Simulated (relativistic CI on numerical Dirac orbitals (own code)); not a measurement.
One change at a time: Fr4+

Base calculation: Dirac-Coulomb-Breit CI, separate exchange-only KLI orbitals for each configuration, model QED (radiative potential, 1s self-energy scaled to tabulated hydrogen-like ionisation energies), valence Slater integrals scaled by 0.85, P86 correlation energy added to each configuration.

Configuration list (outside the closed core [Xe] 4f14 5d10): 6s²6p³, 6s6p⁴, 6s²6p²6d, 6p⁵, 6s²6p²6f, 6s²6p²5f, 6s²6p²7s, 6s6p³6d, 6s²6p²7p, 6s²6p5f6d, 6s6p³6f, 6s²6p²7d, 6s²6p²8s, 6s²6p²8p, 6s²6p²5g, 6s²6p²8d, 6s²6p²9s, 6s²6p²7f, 6s6p³5f, 6s6p³7s, 6s²6p²9p, 6s6p²6d7s, 6s²6p6d6f, 6s²6p5f5g, 6s6p²5f², 6s²6p5f7s, 6s6p³7p, 6s²6p6d², 6s²6d³, 6s²6d²6f, 6s²5f6d², 6s²6d²7s, 6s6p6d³, 6s²6p5f², 6s²5f²6d, 6s²5f²6f, 6s²5f³, 6s²5f²7s, 6s6p5f²6d, 6s²6p6f², 6s²6d6f², 6s²6f³, 6s²5f6f², 6s²6f²7s, 6s6p6d6f², 6p³6d², 6p²6d³, 6p²6d²6f, 6p²5f6d², 6p²6d²7s, 6s²6p6d7s, 6s²6d6f7s, 6s²5f6d7s, 6s²6d7s², 6s6p6d²7s. Double excitations out of closed p, d and f shells are left out; levels of such configurations are missing from the list, as are those of other unlisted configurations, and high levels can miss mixing partners. These lack a partner that the ground configuration has and come out too high: 6s²6p²7p, 6s6p³6f, 6s²6p²7d, 6s²6p²8s, 6s²6p²8p.

Variants: (1) valence Slater integrals scaled by 0.75; (2) self-excluded LDA correlation estimate; (3) one mean potential for all configurations. Shifts of the energy above 6s²6p³ ²P°3/2, in cm⁻¹, for the lowest level and the first level of each name with at least 55 % of one term (blank where a level changes its place among those of its configuration and J or its character, or is not in the variant):

| Level | Base | Δ(1) | Δ(2) | Δ(3) |
| --- | --- | --- | --- | --- |
| 6s²6p³ ²P°3/2 | 0.0 | 0.0 | 0.0 | 0.0 |
| 6s²6p³ ²D°5/2 | 45722.3 | +171.9 | -2.6 | -116.5 |
| 6s²6p³ ²P°1/2 | 56016.6 | -997.2 | +0.4 | -157.3 |
| 6s²6p²6d ⁴D1/2 | 185852.3 | +618.6 | -13.6 | +229.8 |
| 6s²6p²6d ⁴F7/2 | 188658.7 | +716.4 | -26.9 | +256.3 |
| 6s²6p²5f ⁴G°9/2 | 204054.1 | +299.9 | -286.3 | +0.5 |
| 6s²6p²5f ⁴F°3/2 | 205773.2 | -74.4 | -282.3 | +182.3 |
| 6s²6p²7s ⁴P3/2 | 205892.8 | +221.2 | +670.0 | +796.7 |
| 6s²6p²5f ⁴D°1/2 | 217282.5 | -974.7 | -275.6 | +239.0 |

At this charge configurations can still be misplaced by up to about 7 % of their energy. Levels and lines within the n = 5 or 6 shells can be off by up to 10 % or somewhat more, and those that change n by about 2 %, since core polarisation is missing. Levels that differ in their count of f electrons can be misplaced by several ten thousand cm⁻¹, since the correlation energy of f electrons is missing or only estimated; rates across such gaps can be off by orders of magnitude.

Ionisation energy from the two ground configurations alone: base 51.21 eV; valence Slater integrals scaled by 0.75 51.17 eV; self-excluded LDA correlation estimate 51.42 eV. The NIST ASD value (theoretical) is 50 eV. The gap of more than 2 % comes from missing correlation, or from a tabulated value that is itself an estimate.

LS names give the leading component of a level, which can be under half, so a name can repeat, a term be missing and a line seem to break the LS rules.

Timing: 4 timed runs behind this took 12 to 22 s of wall time each, on one thread of Intel Xeon Platinum 8259CL (Skylake/Cascade Lake). The hosts were shared with other jobs, which can slow a run.
